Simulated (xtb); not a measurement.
GeO, triplet, from a rough starting geometry (the spin is typed, not shown lowest).

xtb was given this input:
```
$ xtb mol.xyz --gfn 2 --uhf 2 --opt vtight --json

# file mol.xyz
2

Ge     0.84707140    -0.01595182     0.03465373
O     -0.75519137     0.04211517     0.03746482
```

### Question
Give the total energy at the end of the optimisation at the level GFN2-xTB in xtb.

### Answer
-5.8622 Eh

### Question
Estimate the dipole moment that GFN2-xTB returns for this input.

### Answer
3.20 D
